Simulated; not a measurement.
Valence configurations of At2+. Method: Dirac Kohn-Sham, PBE, spin-unpolarised, spherical densities, finite nucleus; open shells fill j = l - 1/2 first; Fermi nuclear charge, rms radius 5.5391 fm; computed with a radial shooting solver on a logarithmic mesh with Libxc functionals. Energies are relative to [Hg] 6p3; eigenvalues in eV.

[Hg] 6p3: E (eV) 0.000; e(4f5/2) -215.70; e(4f7/2) -209.20; e(5d3/2) -60.006; e(5d5/2) -56.076; e(6p1/2) -25.359
[Xe] 4f14 5d10 6s1.5 6p3.5: E (eV) 7.489; e(4f5/2) -216.72; e(4f7/2) -210.23; e(5d3/2) -60.939; e(5d5/2) -56.997; e(6p1/2) -25.869
[Xe] 4f14 5d10 6s1 6p4: E (eV) 15.057; e(4f5/2) -217.73; e(4f7/2) -211.24; e(5d3/2) -61.857; e(5d5/2) -57.902; e(6p1/2) -26.366
[Xe] 4f13.5 5d10 6s2 6p3.5: E (eV) 96.311; e(4f5/2) -226.82; e(4f7/2) -220.24; e(5d3/2) -63.859; e(5d5/2) -59.752; e(6p1/2) -26.476
[Xe] 4f13.5 5d10 6s1.5 6p4: E (eV) 104.09; e(4f5/2) -227.83; e(4f7/2) -221.25; e(5d3/2) -64.777; e(5d5/2) -60.658; e(6p1/2) -26.973
[Xe] 4f13.5 5d9 6s2 6p4.5: E (eV) 135.34; e(4f5/2) -234.06; e(4f7/2) -227.47; e(5d3/2) -69.183; e(5d5/2) -64.929; e(6p1/2) -28.423
[Xe] 4f13 5d10 6s2 6p4: E (eV) 197.73; e(4f5/2) -238.09; e(4f7/2) -231.42; e(5d3/2) -67.752; e(5d5/2) -63.468; e(6p1/2) -27.581
[Xe] 4f13 5d10 6p6: E (eV) 230.46; e(4f5/2) -242.00; e(4f7/2) -235.34; e(5d3/2) -71.287; e(5d5/2) -66.956; e(6p1/2) -29.462
[Xe] 4f13 5d9 6s2 6p5: E (eV) 239.62; e(4f5/2) -245.40; e(4f7/2) -238.73; e(5d3/2) -73.096; e(5d5/2) -68.664; e(6p1/2) -29.504
[Xe] 4f12.5 5d10 6s2 6p4.5: E (eV) 304.35; e(4f5/2) -249.49; e(4f7/2) -242.74; e(5d3/2) -71.685; e(5d5/2) -67.223; e(6p1/2) -28.677

NIST lists [Hg] 6p3 as the ground configuration; this level of theory agrees among the configurations tried. The energies are those of spherical spin-averaged densities, not of single terms.

Time and hardware: 10 timed runs behind this took 0.13 to 0.16 s of wall time each (median 0.13 s), on one thread (processor not recorded).
